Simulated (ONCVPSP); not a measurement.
# Building the ONCV potential for C (Z = 6) (BLYP, scalar-relativistic).

Input for ONCVPSP 4.0.1:

```
# ATOM AND REFERENCE CONFIGURATION
# atsym  z   nc   nv     iexc    psfile
  C 6.00    1    2  -106131      upf
#
#   n    l    f
    1    0    2.00
    2    0    2.00
    2    1    1.00
#
# PSEUDOPOTENTIAL AND OPTIMIZATION
# lmax
    2
#
#   l,   rc,      ep,       ncon, nbas, qcut
    0    0.90    0.00    3    7    6.60
    1    1.80    0.00    4    9    8.20
    2    1.80    0.02    3    7    5.90
#
# LOCAL POTENTIAL
# lloc, lpopt,  rc(5),   dvloc0
    4    5    0.75   -1.00
#
# VANDERBILT-KLEINMAN-BYLANDER PROJECTORs
# l, nproj, debl
    0    2    1.80
    1    2    2.60
    2    3    0.60
#
# MODEL CORE CHARGE
# icmod, fcfact, rcfact
    0    0.00    0.00
#
# LOG DERIVATIVE ANALYSIS
# epsh1, epsh2, depsh
   -2.00    5.00    0.02
#
# OUTPUT GRID
# rlmax, drl
    6.00    0.01
#
# TEST CONFIGURATIONS
# ncnf
    4
# nvcnf
#   n    l    f
    2
    2    0    2.00
    2    1    2.00
#
    2
    2    0    2.00
    2    1    0.00
#
    2
    2    0    1.00
    2    1    0.00
#
    2
    2    0    1.00
    2    1    3.00
#
```

Command:

```bash
oncvpsp.x < C.dat > C.out
```

Output (shortened: citation, most of the input echo, consistency checks and plot data are left out):

```
ONCVPSP  (Optimized Norm-Conservinng Vanderbilt PSeudopotential)
scalar-relativistic version 4.0.1

#   n    l    f        energy (Ha)
    1    0    2.00    -1.0620483E+01
    2    0    2.00    -9.4203194E-01
    2    1    1.00    -6.2449512E-01

Reference configufation results
  iterations    21
  all-electron total energy (Ha)   -3.74196582D+01

Begin loop to  construct optimized pseudo wave functions
and semi-local pseudopoentials for all angular momenta

   Wellstate for l =  0  n =  3
     eigenvalue =   0.8580
     asymptotic potential =   1.3580
     half-point radius =  2.1994

Calculating optimized projector #   1

 for l=   0

    Fraction of norm inside rc  0.169398
    Optimizing pswf for qcut=   6.61 a_B^-1,  ecut=  21.82 Ha
    Residual kinetic energy error=  5.53D-04 Ha

    Energy error per electron        Cutoff
         Ha          eV             Ha
         0.01000     0.27211       13.37
         0.00100     0.02721       20.16
         0.00010     0.00272       42.18
         0.00001     0.00027      126.20

Calculating optimized projector #   2

 for l=   0

    Fraction of norm inside rc  0.072186
    Optimizing pswf for qcut=   6.61 a_B^-1,  ecut=  21.82 Ha
    Residual kinetic energy error=  1.37D-03 Ha

    Energy error per electron        Cutoff
         Ha          eV             Ha
         0.01000     0.27211       12.75
         0.00100     0.02721       36.66
         0.00010     0.00272      220.39
         0.00001     0.00027      349.18

   Wellstate for l =  1  n =  4
     eigenvalue =   1.9755
     asymptotic potential =   2.4755
     half-point radius =  3.1648

Calculating optimized projector #   1

 for l=   1

    Fraction of norm inside rc  0.709732
    Optimizing pswf for qcut=   8.20 a_B^-1,  ecut=  33.65 Ha
    Residual kinetic energy error=  7.62D-08 Ha

    Energy error per electron        Cutoff
         Ha          eV             Ha
         0.01000     0.27211       14.42
         0.00100     0.02721       19.82
         0.00010     0.00272       24.29
         0.00001     0.00027       27.83

Calculating optimized projector #   2

 for l=   1

    Fraction of norm inside rc  0.168912
    Optimizing pswf for qcut=   8.20 a_B^-1,  ecut=  33.65 Ha
    Residual kinetic energy error=  2.50D-06 Ha

    Energy error per electron        Cutoff
         Ha          eV             Ha
         0.01000     0.27211       17.48
         0.00100     0.02721       23.06
         0.00010     0.00272       27.73
         0.00001     0.00027       31.32

   Wellstate for l =  2  n =  3
     eigenvalue =   0.0200
     asymptotic potential =   0.5200
     half-point radius =  6.4629

   Wellstate for l =  2  n =  4
     eigenvalue =   0.6200
     asymptotic potential =   1.1200
     half-point radius =  5.2932

   Wellstate for l =  2  n =  5
     eigenvalue =   1.2200
     asymptotic potential =   1.7200
     half-point radius =  5.5644

Calculating optimized projector #   1

 for l=   2

    Fraction of norm inside rc  0.044260
    Optimizing pswf for qcut=   5.90 a_B^-1,  ecut=  17.42 Ha
    Residual kinetic energy error=  8.39D-07 Ha

    Energy error per electron        Cutoff
         Ha          eV             Ha
         0.01000     0.27211        2.58
         0.00100     0.02721        6.12
         0.00010     0.00272       10.35
         0.00001     0.00027       13.94

Calculating optimized projector #   2

 for l=   2

    Fraction of norm inside rc  0.127325
    Optimizing pswf for qcut=   5.90 a_B^-1,  ecut=  17.42 Ha
    Residual kinetic energy error=  6.28D-06 Ha

    Energy error per electron        Cutoff
         Ha          eV             Ha
         0.01000     0.27211        5.31
         0.00100     0.02721        9.61
         0.00010     0.00272       13.58
         0.00001     0.00027       16.78

Calculating optimized projector #   3

 for l=   2

    Fraction of norm inside rc  0.126885
    Optimizing pswf for qcut=   5.90 a_B^-1,  ecut=  17.42 Ha
    Residual kinetic energy error=  2.00D-05 Ha

    Energy error per electron        Cutoff
         Ha          eV             Ha
         0.01000     0.27211        6.64
         0.00100     0.02721       11.09
         0.00010     0.00272       15.15
         0.00001     0.00027       18.67

Construct Vanderbilt / Kleinmman-Bylander projectors

B matrix Hermiticity error, ll=   0
   1   2    6.6231E-05

  Orthonormal projector coefficients  2.3253E+01  5.5745E+00

B matrix Hermiticity error, ll=   1
   1   2   -6.1180E-05

  Orthonormal projector coefficients -3.7167E+00 -1.0096E+00

B matrix Hermiticity error, ll=   2
   1   2    3.5037E-06
   1   3   -8.4093E-06
   2   3    8.5912E-06

  Orthonormal projector coefficients  3.9037E+00 -2.4293E+00 -7.2241E-01

Pseudoatom total energy   -4.957544

Diagnostic tests using Vanderbilt-Kleinman-Bylander pseudopotentials
  1 or more projectors used as specified by nproj input data

   l    rcore       rmatch      e in        delta e   norm test  slope test

   0   0.9004558   0.9277956  -0.9420319  -0.0000126   0.9999800   1.0000115
   0   0.9004558   0.9277956   0.8579681   0.0007688   0.9999634   0.9999634

   1   1.8023046   1.8570265  -0.6244951  -0.0000018   1.0000162   1.0000254
   1   1.8023046   1.8570265   1.9755049   0.0000297   1.0000637   1.0000637

   2   1.8023046   1.8570265   0.0200000  -0.0000206   1.0000269   1.0000269
   2   1.8023046   1.8570265   0.6200000  -0.0000116   1.0000404   1.0000404
   2   1.8023046   1.8570265   1.2200000  -0.0000022   1.0000625   1.0000625

 Testing for bound ghosts
   n   l    E NL Schr. Eq   E Basis Diag.   E Cutoff

   1   0       -0.942044       -0.830404    229.04

   2   1       -0.624497       -0.623438    121.51

   3   2       -0.083422        0.078127    105.11

 Testing for highly-localized positive-energy ghosts
       l    <radius>/rc     E Basis Diag.   E Cutoff

       0        0.981373        9.758273    229.04  WARNING - GHOST(+)

Test configuration 0

   n   l     f        eae           eps        diff
   1   0  2.0000  -10.62048331
   2   0  2.0000   -0.94203194   -0.94204450   -1.26D-05
   2   1  1.0000   -0.62449512   -0.62449689   -1.77D-06

    Total energies and differences
      AE_ref= -3.74196582D+01  AE_tst= -3.74196582D+01  dif=  0.00D+00
      PS_ref= -4.95754394D+00  PS_tst= -4.95754394D+00  dif=  0.00D+00
      PSP excitation error=  0.00D+00

Test configuration 1

   n   l     f        eae           eps        diff
   1   0  2.0000  -10.06701162
   2   0  2.0000   -0.50018843   -0.49985839    3.30D-04
   2   1  2.0000   -0.19248545   -0.19325415   -7.69D-04

    Total energies and differences
      AE_ref= -3.74196582D+01  AE_tst= -3.78176032D+01  dif= -3.98D-01
      PS_ref= -4.95754394D+00  PS_tst= -5.35623292D+00  dif= -3.99D-01
      PSP excitation error=  7.44D-04

Test configuration 2

   n   l     f        eae           eps        diff
   1   0  2.0000  -11.36319423
   2   0  2.0000   -1.48102663   -1.47617831    4.85D-03

    Total energies and differences
      AE_ref= -3.74196582D+01  AE_tst= -3.65312360D+01  dif=  8.88D-01
      PS_ref= -4.95754394D+00  PS_tst= -4.07285719D+00  dif=  8.85D-01
      PSP excitation error=  3.74D-03

Test configuration 3

   n   l     f        eae           eps        diff
   1   0  2.0000  -12.22019210
   2   0  1.0000   -2.06261129   -2.04799029    1.46D-02

    Total energies and differences
      AE_ref= -3.74196582D+01  AE_tst= -3.47615958D+01  dif=  2.66D+00
      PS_ref= -4.95754394D+00  PS_tst= -2.31188962D+00  dif=  2.65D+00
      PSP excitation error=  1.24D-02

Test configuration 4

   n   l     f        eae           eps        diff
   1   0  2.0000  -10.09988581
   2   0  1.0000   -0.51627003   -0.51537742    8.93D-04
   2   1  3.0000   -0.20739145   -0.20827160   -8.80D-04

    Total energies and differences
      AE_ref= -3.74196582D+01  AE_tst= -3.75093046D+01  dif= -8.96D-02
      PS_ref= -4.95754394D+00  PS_tst= -5.04936708D+00  dif= -9.18D-02
      PSP excitation error=  2.18D-03
```

The run took about 4.2 s on one core of a shared server CPU.
